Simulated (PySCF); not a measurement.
**Telling isomers of C₇H₁₀ apart by NMR**

PySCF 2.14.0 with density-fitted response routines calculation with shielding tensors at PBE0/pcSseg-1 (GIAO), geometry: GFN2-xTB and J couplings at B3LYP/pcJ-1 (spin–dipole term left out of most H,H and C,H couplings); one averaged value for each set of equivalent atoms, isolated molecule, non-relativistic, one conformer.

δ = σ(ref) − σ, references computed at the same level: ¹H (σ = 31.72 ppm) and ¹³C (σ = 186.93 ppm) against TMS. Multiplet labels drop J under 1 Hz and among equivalent protons, and merge close values. Unscaled 3J(H,H) run several per cent high. Where no couplings were computed, multiplicities follow the n + 1 count of equivalent neighbours, and m marks all less simple cases (inequivalent or close neighbours, rings, F or P nearby). Shifts are as computed. Against solution values, carbons near 30 ppm lie about +3 ppm off and those near 130 ppm about +5 ppm. Of 1211 compounds with measured shifts, 218 miss one by over three times the rms of a fit or turn the order of signals round; such compounds aren't used in these exercises.

(1) Tabulate the signals of `C=CC(C=C)=CC`, `C=CC(=C)/C=C\C`, `C=C=C(C)C1CC1`, `C=C/C=C\CC=C` and their relative energies.

(2) What is the quickest way to tell C=CC(=C)/C=C\C from C=C=C(C)C1CC1?

(3) What is the quickest way to tell C=CC(C=C)=CC from C=CC(=C)/C=C\C?

(4) What is the quickest way to tell C=CC(=C)/C=C\C from C=C/C=C\CC=C?

## Answers

(1) 
```tsv
SMILES	carbon types	δC	δH	E rel. (kcal/mol)
C=CC(C=C)=CC	1×C 3×CH 2×CH2 1×CH3	147.1, 145.4, 140.7, 135.6, 129.6, 121.9, 18.3	6.83 (m, 1H), 6.59 (dd, 1H), 5.87 (dd, 1H), 5.80 (dq, 1H), 5.76 (d, 1H), 5.68 (qdt, 1H), 5.39 (d of quint, 1H), 1.94 (dq, 3H)	0.0
C=CC(=C)/C=C\C	1×C 3×CH 2×CH2 1×CH3	153.0, 145.3, 139.5, 134.0, 124.9, 124.4, 20.1	6.69 (dd, 1H), 6.45 (d of sext, 1H), 6.07 (dq, 1H), 5.62 (d, 1H), 5.55 (dd, 1H), 5.50 (dt, 1H), 5.32 (t, 1H), 1.69 (dd, 3H)	0.0
C=C=C(C)C1CC1	2×C 1×CH 3×CH2 1×CH3	215.7, 111.5, 82.1, 23.8, 13.4, 12.2	4.97 (s, 2H), 2.02 (s, 3H), 0.83 (m, 2H), 0.55 (m, 1H), 0.40 (m, 2H)	14.3
C=C/C=C\CC=C	4×CH 3×CH2	145.7, 139.3, 139.3, 137.3, 125.1, 122.1, 39.5	7.03 (m, 1H), 6.26 (m, 1H), 5.91 (m, 1H), 5.59 (m, 1H), 5.54 (m, 1H), 5.48 (m, 1H), 5.42 (m, 1H), 5.29 (m, 1H), 3.09 (m, 2H)	1.6
```

Energies are electronic energies at PBE0/pcSseg-1 on these geometries, without zero-point or thermal terms, each for the one conformer computed, which needn't be the lowest.

(2) Count the carbon signals: 7 against 6. The first has an alkene CH at 145.3 ppm, the second a central carbon of an allene (C) at 215.7 ppm. Their most deshielded carbons lie at 153.0 and 215.7 ppm. In the proton spectra the most deshielded non-exchanging signals are 6.69 (dd, J = 18.2, 11.9 Hz, 1H) and 4.97 (s, 2H).

(3) Both give the same number of carbon signals, with the same numbers of each carbon type, so the positions decide. The first has a fully substituted alkene carbon (C) at 145.4 ppm, the second a fully substituted alkene carbon (C) at 153.0 ppm. Their most deshielded carbons lie at 147.1 and 153.0 ppm.

(4) Both give the same number of carbon signals, but DEPT or the intensities differ. The first has a fully substituted alkene carbon (C) at 153.0 ppm, the second an allylic sp3 CH2 at 39.5 ppm. Their most deshielded carbons lie at 153.0 and 145.7 ppm.

Wall time of the runs with 17 atoms in the input: PBE0/pcSseg-1 NMR shielding (4 runs), 18 to 22 s each; B3LYP/pcJ-1 indirect spin-spin coupling (2 runs), 2.1 to 2.3 min each. They ran on one thread of Arm Neoverse V1 (where recorded). Each time covers all that its run computed. Some hosts were shared, so the times are rough.
